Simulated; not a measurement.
`C[Si](F)([SiH3])S` → `C[SiH](F)S` + `[SiH2]`  (silylene loss)

Calculated with an electronic-structure code (gas phase, PBE0-D4/def2-TZVP geometries, no zero-point term in ΔE). CCSD(T)/CBS is the MP2 limit (def2-TZVPP, def2-QZVPP) plus CCSD(T) − MP2 in def2-TZVPP, frozen cores. This one scheme is used for every species. DFT in def2-TZVPP. B3LYP here is the variant with VWN-RPA as its local correlation; programs differ in this. One conformer a species, not always the lowest.

| level | ΔE (kcal/mol) | difference from CCSD(T)/CBS |
| --- | --- | --- |
| PBE-D4 | 59.9 | 4.3 |
| r2SCAN-D4 | 61.6 | 6.0 |
| ωB97X-V | 58.5 | 2.9 |
| ωB97M-V | 53.8 | -1.8 |
| B2PLYP | 53.9 | -1.7 |
| PBE | 57.5 | 1.9 |
| B3LYP | 51.7 | -3.9 |
| HF/def2-TZVPP | 48.3 | -7.3 |
| SCS-MP2/def2-TZVPP | 54.2 | -1.4 |
| CCSD/def2-TZVPP | 52.3 | -3.3 |
| CCSD(T)/def2-TZVPP | 53.8 | -1.8 |
| HF/def2-QZVPP | 48.3 | -7.3 |
| SCS-MP2/def2-QZVPP | 55.3 | -0.3 |
| HF/CBS(def2) | 48.3 | -7.3 |
| MP2/CBS(def2) | 59.2 | 3.6 |
| CCSD/CBS(def2) | 54.1 | -1.5 |
| CCSD(T)/CBS | 55.6 | 0 |

Largest T1 diagnostic among the species: 0.014.

From PBE to PBE0 (25 % exact exchange), in def2-TZVPP and without D4, ΔE moves by +1.1 kcal/mol. In def2-TZVPP, CCSD(T) changes the Hartree–Fock value by +5.5 kcal/mol (the triples alone add +1.5 kcal/mol) and MP2 changes it by +9.0 kcal/mol.

CCSD(T)/CBS has its own doubt, a few kJ/mol and more with outer-core shells, so smaller differences from it don't rank the levels.

Wall-clock times of runs on species here (3 to 12 atoms): PBE-D4/def2-TZVPP single point (3 runs), 0.3 to 2.8 s each on 2 to 4 threads; PBE0-D4/def2-TZVP vibrational analysis (2 runs), 0.9 to 81 s each on 2 threads. The processor was Arm Neoverse V2 (where recorded). Some hosts were shared, so the times are rough. The program was a development build.
